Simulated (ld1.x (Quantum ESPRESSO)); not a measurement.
**Cutoff test, U, PAW**

ld1.x (Quantum ESPRESSO) 7.5 input, shortened:

```
&input
   title='U', zed=92., rel=1, dft='PBE', iswitch=3,
   config='[Rn] 5f3 6d1 7s2 7p0'
 /
 &inputp
   pseudotype=3, lpaw=.true., tm=.true., lloc=-1, rcloc=3.30,
   nlcc=.true., new_core_ps=.true., rcore=0.90,
   which_augfun='BESSEL', rmatch_augfun=0.90
 /
8
6S  1  0   2.00   0.00  1.85  2.00  0.0
7S  2  0   2.00   0.00  1.85  2.00  0.0
6P  2  1   6.00   0.00  2.50  3.45  0.0
7P  3  1   0.00   0.00  2.50  3.45  0.0
6D  3  2   1.00   0.00  3.40  3.90  0.0
6D  3  2   0.00   0.15  3.40  3.90  0.0
5F  4  3   3.00   0.00  1.10  1.30  0.0
5F  4  3   0.00   5.05  1.10  1.30  0.0
 &test
   configts(1)='5f3 6s2 6p6 6d1 7s2 7p0'
 /
```

The pseudo-atom Hamiltonian at the reference potential is diagonalised in spherical Bessel functions j_l(qr) that vanish at 20 bohr, with q² up to the cutoff. All-electron valence levels (Ry): 6s -3.5175, 7s -0.3112, 6p -1.7080, 7p -0.0845, 6d -0.1709, 5f -0.2456.

**Question.** How do the lowest levels (Ry) of each channel move with the cutoff, and are there ghosts?

**Answer.**

```json
{"cutoff (Ry)": "8", "s #1": "-3.4856", "s #2": "-0.3085", "p #1": "-1.7077", "p #2": "-0.0672", "d #1": "-0.1708", "d #2": "0.0483", "f #1": "0.0933", "f #2": "0.1993", "Σ f·Δε (mRy)": "1088.3"}
{"cutoff (Ry)": "12", "s #1": "-3.5158", "s #2": "-0.3110", "p #1": "-1.7080", "p #2": "-0.0839", "d #1": "-0.1709", "d #2": "0.0483", "f #1": "0.0933", "f #2": "0.1984", "Σ f·Δε (mRy)": "1021.2"}
{"cutoff (Ry)": "18", "s #1": "-3.5174", "s #2": "-0.3111", "p #1": "-1.7080", "p #2": "-0.0843", "d #1": "-0.1709", "d #2": "0.0483", "f #1": "0.0931", "f #2": "0.1966", "Σ f·Δε (mRy)": "1017.2"}
{"cutoff (Ry)": "30", "s #1": "-3.5175", "s #2": "-0.3111", "p #1": "-1.7080", "p #2": "-0.0844", "d #1": "-0.1709", "d #2": "0.0483", "f #1": "0.0924", "f #2": "0.1832", "Σ f·Δε (mRy)": "1014.6"}
{"cutoff (Ry)": "40", "s #1": "-3.5175", "s #2": "-0.3111", "p #1": "-1.7080", "p #2": "-0.0844", "d #1": "-0.1709", "d #2": "0.0483", "f #1": "0.0620", "f #2": "0.0987", "Σ f·Δε (mRy)": "923.2"}
{"cutoff (Ry)": "50", "s #1": "-3.5175", "s #2": "-0.3112", "p #1": "-1.7080", "p #2": "-0.0844", "d #1": "-0.1709", "d #2": "0.0483", "f #1": "-0.1138", "f #2": "0.0943", "Σ f·Δε (mRy)": "395.9"}
{"cutoff (Ry)": "60", "s #1": "-3.5175", "s #2": "-0.3112", "p #1": "-1.7080", "p #2": "-0.0844", "d #1": "-0.1709", "d #2": "0.0483", "f #1": "-0.2008", "f #2": "0.0940", "Σ f·Δε (mRy)": "134.8"}
{"cutoff (Ry)": "80", "s #1": "-3.5175", "s #2": "-0.3112", "p #1": "-1.7080", "p #2": "-0.0844", "d #1": "-0.1709", "d #2": "0.0483", "f #1": "-0.2439", "f #2": "0.0940", "Σ f·Δε (mRy)": "5.7"}
{"cutoff (Ry)": "110", "s #1": "-3.5176", "s #2": "-0.3112", "p #1": "-1.7080", "p #2": "-0.0844", "d #1": "-0.1709", "d #2": "0.0483", "f #1": "-0.2450", "f #2": "0.0940", "Σ f·Δε (mRy)": "2.4"}
{"cutoff (Ry)": "140", "s #1": "-3.5176", "s #2": "-0.3112", "p #1": "-1.7080", "p #2": "-0.0844", "d #1": "-0.1709", "d #2": "0.0483", "f #1": "-0.2456", "f #2": "0.0940", "Σ f·Δε (mRy)": "0.4"}
{"cutoff (Ry)": "180", "s #1": "-3.5176", "s #2": "-0.3112", "p #1": "-1.7080", "p #2": "-0.0844", "d #1": "-0.1709", "d #2": "0.0483", "f #1": "-0.2457", "f #2": "0.0940", "Σ f·Δε (mRy)": "0.3"}
{"cutoff (Ry)": "400", "s #1": "-3.5176", "s #2": "-0.3112", "p #1": "-1.7080", "p #2": "-0.0844", "d #1": "-0.1709", "d #2": "0.0483", "f #1": "-0.2457", "f #2": "0.0940", "Σ f·Δε (mRy)": "0.0"}
```

Result: no extra level below or beside the all-electron valence levels (s, p, d, f tested); 10 mRy is reached at 80 Ry and 1 mRy at 140 Ry.

Test run stopped at test 2 of 7 (negative rho).

Timing: the run behind this needed 3.3 s of wall time on one thread (processor not recorded).
